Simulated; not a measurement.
Dynamic dipole polarisability and lines of the thallium ion Tl2+, [Xe] 4f14 5d10 6s1. All-electron calculation, scalar-relativistic Kohn-Sham, PBE, spin-polarised, spherical densities, finite nucleus; open shells are filled with parallel spins first (spin-orbit coupling, left out, can overturn this in heavy ions); Fermi nuclear charge, rms radius of each element as measured or else 0.836 A^(1/3) + 0.57 fm. Program: a radial shooting solver on a logarithmic mesh with Libxc functionals. Time-dependent linear response with the Hartree and adiabatic LDA kernel, continuum included through the Sternheimer equations, no spin-orbit coupling, so fine structure and intercombination lines are absent. Lines are the poles of the dipole polarisability below minus the highest occupied eigenvalue, found on a grid refined at the orbital gaps; the lowest seven at most are given, and weak or close lines can be missed. The first line takes the name of the lowest orbital gap if no other gap lies below it; otherwise a line is named after a gap within 0.6 % of it, if that gap stands alone.

photon energy (eV),alpha (bohr^3)
0,11.94
0.423,11.95
2.117,12.25
3.811,13.06
5.504,14.80
7.198,19.05
8.891,40.11
10.585,-22.22
12.279,-0.4412
13.972,5.232
15.666,10.69
17.359,30.49
19.053,-14.30
20.747,-2.957
22.440,0.8776
24.134,3.200

Lines (eV, oscillator strength): 9.741 (127.3 nm, 6s-6p), f = 0.699; 18.066 (68.63 nm, unassigned), f = 0.948; 19.454 (63.73 nm, 6s-7p), f = 0.0303. Higher lines, where found, are left out when the end of the mesh affects them. Those listed give 64 % of the static polarisability (sum of f/w^2). Orbital energy gaps for comparison: 6s-6p 9.381 eV; 5d-6p 16.910 eV; 5d-6p down 17.435 eV; 6s-7p 19.492 eV; 6s-8p 22.405 eV. At laser wavelengths: 1550 nm 11.98, 1064 nm 12.03, 780 nm 12.11, 532 nm 12.32, 355 nm 12.86, 266 nm 13.77, 193 nm 16.56 bohr^3.

Run time: the run behind this needed 9.5 s on one thread (processor not recorded).
